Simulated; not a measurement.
Start from `[CH3][Ga]([F])[SH]` and change one atom or group to get `[CH3][Ga]([SH])[CH2]F`.

PBE0-D4/def2-TZVP geometries, multiplicity 1. Each molecule was computed in one conformer, which needn't be the lowest.

Scalar relativity is left out up to krypton.

```
                                      property  `[CH3][Ga]([F])[SH]`
           LUMO energy (B3LYP/def2-TZVPP) / eV                 -0.98
size of the dipole moment (PBE/def2-TZVPP) / D                  3.27
       HOMO–LUMO gap (ωB97M-V/def2-TZVPP) / eV                 11.06
             HOMO energy (PBE/def2-TZVPP) / eV                 -6.64
            HOMO energy (PBE0/def2-TZVPP) / eV                 -7.87
          HOMO–LUMO gap (PBE0/def2-TZVPP) / eV                  7.16
```

What does the change do to each property? (An estimate is asked.)

Computed: 
```
                                      property  `[CH3][Ga]([SH])[CH2]F`  shift
           LUMO energy (B3LYP/def2-TZVPP) / eV                    -1.14  -0.16
size of the dipole moment (PBE/def2-TZVPP) / D                     1.03  -2.24
       HOMO–LUMO gap (ωB97M-V/def2-TZVPP) / eV                    10.60  -0.46
             HOMO energy (PBE/def2-TZVPP) / eV                    -6.38   0.26
            HOMO energy (PBE0/def2-TZVPP) / eV                    -7.58   0.29
          HOMO–LUMO gap (PBE0/def2-TZVPP) / eV                     6.71  -0.45
```

With PBE0 the HOMO rises by 0.29 eV and the LUMO falls by 0.16 eV, so the gap narrows by about 0.45 eV. PBE moves the HOMO by 0.26 eV and ωB97M-V by 0.28 eV. Dipoles are sizes alone; their direction can turn.

B3LYP here is the variant with VWN-RPA as its local correlation; programs differ in this.

Positive LUMOs are unbound, so they and the gaps depend on the basis.

Wall times of runs on species here (8 to 11 atoms): PBE0-D4/def2-TZVPP single point (2 runs), 2.4 to 3.7 s each; B97M-V/def2-TZVPP single point, 8 s; wB97M-V/def2-TZVPP single point (2 runs), 9 to 14 s each; PBE0-D4/def2-TZVP relaxation (2 runs), 32 to 90 s each; PBE0-D4/def2-TZVP vibrational analysis, 93 s. They ran on 4 threads of Arm Neoverse V1 or Arm Neoverse V2 (where recorded). Some hosts were shared with other jobs. The program was a development build.
